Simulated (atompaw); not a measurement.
Plane-wave convergence, PAW (atompaw) potential for Am

```
Element                 : americium
Generator               : atompaw 4.2.0.5
Type                    : PAW
Functional              : LDA (PW92)
Relativity              : scalar-relativistic
Frozen core             : [Xe] 4f14
Valence charge          : 27
Reference configuration : 5d10 5f6 6s2 6p6 6d1 7s2 7p0
Partial waves           : 6s (bound): rc 1.65 bohr; 7s (bound): rc 3.00 bohr; 6p (bound): rc 2.05 bohr; 7p (bound, empty): rc 3.00 bohr; 5d (bound): rc 1.35 bohr; 6d (bound): rc 3.00 bohr; 5f (bound): rc 1.85 bohr; 5f channel at 1.9 Ry: rc 3.00 bohr
Local potential         : bessel scheme, radius 2.85 bohr
Core correction         : smooth core density matched at 2.65 bohr
Augmentation charge     : sinc compensation charge, radius 2.95 bohr; PAW radius 3.00 bohr; waves and projectors: custom rrkj gramschmidtortho
```

The pseudo-atom Hamiltonian at the reference potential is diagonalised in spherical Bessel functions j_l(qr) that vanish at 20 bohr, with q² up to the cutoff. All-electron valence levels (Ry): 6s -3.9881, 7s -0.3400, 6p -1.8729, 7p -0.0874, 5d -8.5005, 6d -0.1665, 5f -0.4500.

**Question.** How do the lowest levels (Ry) of each channel move with the cutoff, and are there ghosts?

**Answer.**

```json
{"cutoff (Ry)": "8", "s #1": "-3.9323", "s #2": "-0.3399", "p #1": "-1.8154", "p #2": "-0.0617", "p #3": "0.0605", "d #1": "-0.1630", "d #2": "0.0537", "d #3": "0.1570", "f #1": "0.0985", "Σ f·Δε (mRy)": "87126.4"}
{"cutoff (Ry)": "15", "s #1": "-3.9853", "s #2": "-0.3400", "p #1": "-1.8691", "p #2": "-0.0870", "p #3": "0.0515", "d #1": "-0.2235", "d #2": "-0.1606", "d #3": "0.0543", "f #1": "0.0985", "Σ f·Δε (mRy)": "86095.6"}
{"cutoff (Ry)": "30", "s #1": "-3.9879", "s #2": "-0.3400", "p #1": "-1.8728", "p #2": "-0.0873", "p #3": "0.0514", "d #1": "-7.2011", "d #2": "-0.1665", "d #3": "0.0534", "f #1": "-0.4210", "Σ f·Δε (mRy)": "13169.2"}
{"cutoff (Ry)": "45", "s #1": "-3.9880", "s #2": "-0.3400", "p #1": "-1.8729", "p #2": "-0.0874", "p #3": "0.0514", "d #1": "-8.3999", "d #2": "-0.1665", "d #3": "0.0534", "f #1": "-0.4489", "Σ f·Δε (mRy)": "1012.8"}
{"cutoff (Ry)": "60", "s #1": "-3.9880", "s #2": "-0.3400", "p #1": "-1.8729", "p #2": "-0.0874", "p #3": "0.0514", "d #1": "-8.4968", "d #2": "-0.1665", "d #3": "0.0534", "f #1": "-0.4498", "Σ f·Δε (mRy)": "38.8"}
{"cutoff (Ry)": "90", "s #1": "-3.9881", "s #2": "-0.3400", "p #1": "-1.8729", "p #2": "-0.0874", "p #3": "0.0514", "d #1": "-8.4996", "d #2": "-0.1665", "d #3": "0.0534", "f #1": "-0.4500", "Σ f·Δε (mRy)": "9.0"}
{"cutoff (Ry)": "140", "s #1": "-3.9881", "s #2": "-0.3400", "p #1": "-1.8729", "p #2": "-0.0874", "p #3": "0.0514", "d #1": "-8.5004", "d #2": "-0.1665", "d #3": "0.0534", "f #1": "-0.4500", "Σ f·Δε (mRy)": "1.3"}
{"cutoff (Ry)": "200", "s #1": "-3.9881", "s #2": "-0.3400", "p #1": "-1.8729", "p #2": "-0.0874", "p #3": "0.0514", "d #1": "-8.5005", "d #2": "-0.1665", "d #3": "0.0534", "f #1": "-0.4501", "Σ f·Δε (mRy)": "0.2"}
{"cutoff (Ry)": "400", "s #1": "-3.9881", "s #2": "-0.3400", "p #1": "-1.8729", "p #2": "-0.0874", "p #3": "0.0514", "d #1": "-8.5005", "d #2": "-0.1665", "d #3": "0.0534", "f #1": "-0.4501", "Σ f·Δε (mRy)": "0.0"}
```

Result: no extra level below or beside the all-electron valence levels (s, p, d, f tested); 10 mRy is reached at 90 Ry and 1 mRy at 160 Ry.

Time and hardware: the atompaw run behind this took 16 s on one thread (processor not recorded).
